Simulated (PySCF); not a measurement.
The PySCF input:
```python
from pyscf import gto, scf, dft

mol = gto.Mole()
mol.atom = '''
    P     0.000000    0.000000    0.000000
'''
mol.basis = '6-311g**'
mol.charge = 0
mol.spin = 3
mol.verbose = 5
mol.build()

mf = dft.UKS(mol)
mf.xc = 'blyp'
mf.kernel()
```

**Question.** Estimate the total energy that BLYP/6-311G** (PySCF) returns for this input.

**Answer.** -341.2651 Eh

**Question.** Give the HOMO energy at the level BLYP/6-311G**.

**Answer.** -6.02 eV

**Question.** What number of basis functions does BLYP/6-311G** give?

**Answer.** 26

**Question.** Estimate the <S^2> that BLYP/6-311G** returns for this input.

**Answer.** 3.750

These values belong to the state on which the SCF converged, which isn't shown to be the lowest.
